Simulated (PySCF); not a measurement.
Shieldings and the share of exact exchange

Molecule: `N#C[CH2][GeH2][NH2]`, C2H6GeN2.

Geometry (Å), atoms numbered from 1 in this order:
```xyz
11

N    -1.037    2.138   -0.046
C    -1.152    1.003   -0.248
C    -1.209   -0.425   -0.469
Ge    0.370   -1.285    0.361
N     1.796   -0.382   -0.340
H    -1.192   -0.636   -1.549
H    -2.136   -0.841   -0.046
H     0.458   -2.750   -0.096
H     0.191   -1.202    1.894
H     2.708   -0.789   -0.156
H     1.821    0.608   -0.104
```

GIAO shieldings (ppm, equivalent atoms averaged) in PySCF on the PBE0-D3(BJ)/def2-SVP geometry, basis pcSseg-2, gas phase, non-relativistic:

```tsv
functional	exact exchange (%)	σ(N5)	σ(C3)	σ(Ge4)
BLYP	0	248.4	171.3	1318.0
BP86	0	252.8	175.5	1332.4
PBE	0	253.7	176.0	1342.4
B3LYP	20	255.2	176.8	1369.0
PBE0	25	261.2	182.3	1405.2
BHandHLYP	50	263.2	183.7	1443.9
HF	100	273.1	193.7	1562.3
```

Q: Fit each shielding as a line in the percentage of exact exchange.

A: σ(N5) = 252.2 + 0.22 x (rms 2.1 ppm); σ(C3) = 174.5 + 0.19 x (rms 1.9 ppm); σ(Ge4) = 1331.9 + 2.31 x (rms 9.6 ppm). The functionals also differ in their semilocal parts, which the line can't hold; Hartree–Fock has no correlation at all.

Q: What does the line predict for mPW1PW91 (25 %), and what does the run give?

A: σ(N5): 257.7 predicted, 260.2 computed; σ(C3): 179.2 predicted, 181.4 computed; σ(Ge4): 1389.7 predicted, 1399.0 computed ppm.

Timing: 8 timed runs behind this (inputs of 11 atoms) took 20 to 78 s of wall time each (median 41 s), on one thread of Arm Neoverse N1 or Arm Neoverse V2. Of these: HF/pcSseg-2 NMR shielding, 20 s; BLYP/pcSseg-2 NMR shielding, 41 s; BHandHLYP/pcSseg-2 NMR shielding, 71 s; mPW1PW91/pcSseg-2 NMR shielding, 78 s. Each time covers all that its run computed. The hosts were shared with other jobs, which can slow a run.
